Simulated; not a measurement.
The numbers below are computed, except where a source is named.
Fm58+, 42 electrons, occupied as [Kr] 4d6. Code: a radial shooting solver on a logarithmic mesh with Libxc functionals. Model: scalar-relativistic Kohn-Sham, LB94 model potential, spin-polarised, spherical densities, finite nucleus; open shells are filled with parallel spins first (spin-orbit coupling, left out, can overturn this in heavy ions); Fermi nuclear charge, rms radius 5.89 fm (estimated from 0.836 A^(1/3) + 0.57 fm).

Unscreened Slater integrals over Kohn-Sham orbitals (hartree). They are taken over the spin-up orbitals.

| integral | value |
|---|---|
| F0(4d,4d) | 3.2389 |
| F2(4d,4d) | 1.6432 |
| F4(4d,4d) | 1.1205 |
| F0(4d,4p) | 3.2258 |
| F2(4d,4p) | 1.6431 |
| G1(4d,4p) | 2.0374 |
| G3(4d,4p) | 1.3077 |
| F0(4d,4s) | 3.3248 |
| G2(4d,4s) | 1.6500 |
| F0(4p,4p) | 3.2234 |
| F2(4p,4p) | 1.6694 |
| F0(4p,4s) | 3.3189 |
| G1(4p,4s) | 2.2003 |
| F0(4s,4s) | 3.4291 |

Derived for the open shells (J is the average intra-shell exchange parameter used in DFT+U). 4d: Racah B = F2/49 - 5 F4/441 = 0.02083 hartree, C = 35 F4/441 = 0.08893 hartree, C/B = 4.27, F4/F2 = 0.682, J = (F2 + F4)/14 = 0.1974 hartree.

Time and hardware: the calculation behind this took 0.2 s of wall time on one thread (processor not recorded).
